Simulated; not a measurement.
Species: Po XIX. Configuration: [Kr] 4d10 4f14 5s2 5p4.

All-electron calculation, scalar-relativistic Kohn-Sham, r2SCAN, spin-polarised, spherical densities, finite nucleus; open shells are filled with parallel spins first (spin-orbit coupling, left out, can overturn this in heavy ions); meta-GGA in the generalised Kohn-Sham scheme; Fermi nuclear charge, rms radius 5.5628 fm. Program: a radial shooting solver on a logarithmic mesh with Libxc functionals.

Energy parts (Ry):
part                        energy
total                  -44148.1409
kinetic                 50250.4468
electron-nucleus      -108530.6682
Hartree                 14909.0431
exchange-correlation     -776.9625

Orbitals (lengths in bohr, moments of r in powers of bohr; <r^-3> diverges for s and p1/2):
orbital  occ.  eigenvalue (Ry)      <r>  <1/r>  <r^-3>
1s up       1        -6888.885  0.01554  105.2       -
1s down     1        -6888.832  0.01554  105.2       -
2s up       1        -1269.835  0.06537  24.75       -
2s down     1        -1269.824  0.06537  24.75       -
2p up       3        -1087.674  0.05967  21.54   32590
2p down     3        -1087.642  0.05967  21.54   32590
3s up       1        -330.9055   0.1685  9.184       -
3s down     1        -330.8884   0.1685  9.183       -
3p up       3        -278.8111   0.1708  8.256    7660
3p down     3        -278.7872   0.1709  8.255    7659
3d up       5        -227.1815   0.1550  7.723   912.9
3d down     5        -227.1545   0.1550  7.723   912.9
4s up       1        -99.15246   0.3689  3.969       -
4s down     1        -99.10155   0.3690  3.968       -
4p up       3        -81.95163   0.3933  3.565    1921
4p down     3        -81.90245   0.3931  3.564    1920
4d up       5        -62.43473   0.4106  3.218   205.6
4d down     5        -62.37664   0.4102  3.220   205.8
4f up       7        -41.02401   0.4179  2.864   43.68
4f down     7        -40.95282   0.4167  2.869   43.83
5s up       1        -39.25342   0.7603  1.816       -
5s down     1        -38.83790   0.7585  1.824       -
5p up       3        -33.65142   0.8275  1.636   488.4
5p down     1        -33.23666   0.8279  1.636   489.3

The highest occupied level is 5p down at -452.21 eV. For comparison, the ionisation energy in NIST's Atomic Spectra Database is 473 eV (theoretical). In exact Kohn-Sham theory the highest level is minus the ionisation energy; the functional's error, spin-orbit coupling or QED terms that a run lacks, the filling of open shells and the uncertainty of a tabulated value can all part the two.

Run time: the run behind this took 0.24 s on one thread (processor not recorded).
